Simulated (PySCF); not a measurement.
From one molecule to another.

First species: C5H10N2Si.
InChI=1S/C5H10N2Si/c6-3-5-1-2-7(8)4-5/h5H,1-2,4H2,8H3/t5-/m1/s1

Second species: C₆H₅Cl₃.
Atom-mapped SMILES: `[Cl:1][C:2]([Cl:3])([Cl:4])[CH:5]1[CH:6]=[CH:7][CH:8]=[CH:9]1` (hydrogens: H10 on C5; H11 on C6; H12 on C7; H13 on C8; H14 on C9)

Levels: B3LYP/def2-SVPD for HOMO energy, LUMO energy, HOMO–LUMO gap and static isotropic polarisability; TDDFT B3LYP/def2-SVPD for lowest singlet excitation; TDA B3LYP/def2-SVPD for lowest triplet excitation (Tamm–Dancoff). Geometries: GFN2-xTB. Each species is one conformer at its optimised geometry, gas phase, non-relativistic unless stated; the electronic structure was computed with PySCF and density fitting.

Dipoles, sizes and rotational constants follow the conformer. The torsions of the flexible species, by atom-mapped SMILES:
- `[Cl:1][C:2]([Cl:3])([Cl:4])[CH:5]1[CH:6]=[CH:7][CH:8]=[CH:9]1`: Cl1–C2–C5–C6 58°

The conformers of `N#C[C@H]1CCN([SiH3])C1` aren't listed.

(1) Which of the two has the higher HOMO–LUMO gap, and by how much?

(2) Which of the two has the higher S1 energy, and by how much?

(3) Which has the higher HOMO energy?

(4) Which has the higher T1 energy?

(5) Which of the two has the higher static isotropic polarisability, and by how much?

(6) Which of the two has the higher LUMO energy, and by how much?

Results:

(1) The first: 6.38 eV against 5.02 eV, a difference of 1.36 eV.

(2) The first: 5.38 eV against 4.42 eV, a difference of 0.96 eV.

(3) The first: -6.63 eV against -6.69 eV, a difference of 0.06 eV.

(4) The first: 5.25 eV against 2.92 eV, a difference of 2.33 eV.

(5) The second: 106.4 au against 94.0 au, a difference of 12.4 au.

(6) The first: -0.25 eV against -1.67 eV, a difference of 1.42 eV.

On the first: The 8 singlets span 5.38 to 6.98 eV, and their oscillator strengths add up to 0.14. The principal polarisabilities are 80.0, 86.9 and 115.2 au; their mean is the isotropic value.

On the second: The principal polarisabilities are 87.9, 107.4 and 123.8 au; their mean is the isotropic value. In wavenumbers S1 is 35700 cm⁻¹ (1 eV = 8065.54 cm⁻¹).

Run times: of two timed runs behind this (TDDFT B3LYP/def2-SVPD; inputs of 14 to 18 atoms), the shorter took 25 s of wall time and the longer 52 s, on one thread (processor not recorded).
